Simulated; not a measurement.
Input (PBE0/def2-QZVPP): A basis named .json is the Basis Set Exchange file of that set.

Input:
```yaml
crystal:
  periodic: [false, false, false]
  atoms:
    - {symbol: C, position_ang: [1.58093010, 0.04953942, -0.02995235]}
    - {symbol: C, position_ang: [0.13464178, 0.21458987, 0.11555594]}
    - {symbol: C, position_ang: [-1.00848071, 0.68539638, 0.42164528]}
    - {symbol: C, position_ang: [-1.20181285, -0.59983899, -0.29285054]}
    - {symbol: H, position_ang: [1.92310216, -0.86717315, 0.45622775]}
    - {symbol: H, position_ang: [1.86685404, -0.00290909, -1.08319088]}
    - {symbol: H, position_ang: [2.09874659, 0.89600882, 0.42635425]}
    - {symbol: H, position_ang: [-1.43097948, -1.51079291, 0.25645335]}
    - {symbol: H, position_ang: [-1.48939321, -0.61325378, -1.34223451]}
basis:
  gaussian:
    orbitals: def2-QZVPP.json
hamiltonian:
  xc: {name: PBE0}
magnetization: {spin_polarized: true, initial_magnetization: 1}
```

End of the output:

```
integrals: 0.28 GiB planned
998 factors; their error is unknown
mean field: 3.44 GiB planned
mean field evaluation 1: about -4214.0379 eV, gradient 4.0e1 eV
mean field evaluation 2: about -4213.1051 eV, gradient 4.1e1 eV
mean field evaluation 4: about -4221.3903 eV, gradient 3.5e0 eV
mean field evaluation 8: about -4221.4493 eV, gradient 9.5e-2 eV
mean field evaluation 16: about -4221.4488 eV, gradient 4.1e-4 eV
mean field -4221.44883033 eV, -155.1353831139 hartree, gradient 2.9e-5 eV, S^2 0.759764; 0 other end points of the search recorded, 0 dependent functions left out
reference -4221.44886716 eV, -155.1353844673 hartree; 15, 14 occupied and 363, 364 virtual orbitals, 998 factors
Total energy: -4221.44886716 eV, -155.1353844673 hartree
```
